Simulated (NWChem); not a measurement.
```
           SMILES   formula  geometry optimised at
-  --------------  --------  ---------------------
A  [OH][MoH4][OH]    MoH6O2          PBE0/def2-SVP
B       O[SiH2]CO   CH6O2Si          PBE0/def2-SVP
C  [Cl][MoH4][Cl]   MoH4Cl2          PBE0/def2-SVP
D    CC#C[SiH2]Cl  C3H5ClSi    PBE-D3(BJ)/def2-SVP
```

Q: Rank by dipole moment, lowest first, as NWChem gives it at B3LYP/def2-SVP; def2 core potentials past Kr. Flexible species stand in one conformer each, which need not be the lowest.

A: C (0.65 D), A (0.99 D), D (2.73 D), B (3.04 D)
